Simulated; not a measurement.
Consider the redistribution: `OBN([SiH3])[SiH3]` + `B[SiH2]C` → `B[SiH2]BO` + `CN([SiH3])[SiH3]`.

Calculated with an electronic-structure code (gas phase, PBE0-D4/def2-TZVP geometries, no zero-point term in ΔE). CBS: MP2 limit from def2 TZ/QZ plus the TZ coupled-cluster correction, frozen cores. DFT in def2-TZVPP. One conformer a species, not always the lowest.

CCSD(T)/CBS gives +2.18 eV.

Another level gave +1.97 eV. Which?
A. ωB97X-V/def2-TZVPP
B. B2PLYP/def2-TZVPP
C. SCS-MP2/def2-TZVPP
D. PBE-D4/def2-TZVPP

D. PBE-D4 1.97, ωB97X-V 2.13, B2PLYP 2.17, SCS-MP2/def2-TZVPP 2.22 eV.

Largest T1 diagnostic among the species: 0.016.

From PBE to PBE0 (25 % exact exchange), in def2-TZVPP and without D4, ΔE moves by +0.11 eV.

CCSD(T)/CBS has its own doubt, a few kJ/mol and more with outer-core shells, so smaller differences from it don't rank the levels.

Wall-clock times of runs on species here: PBE0-D4/def2-TZVP vibrational analysis (3 runs), 82 s to 2.6 min each. They ran on 2 to 4 threads of Arm Neoverse V2 or Intel Xeon Platinum 8488C. Shared hosts; development build.
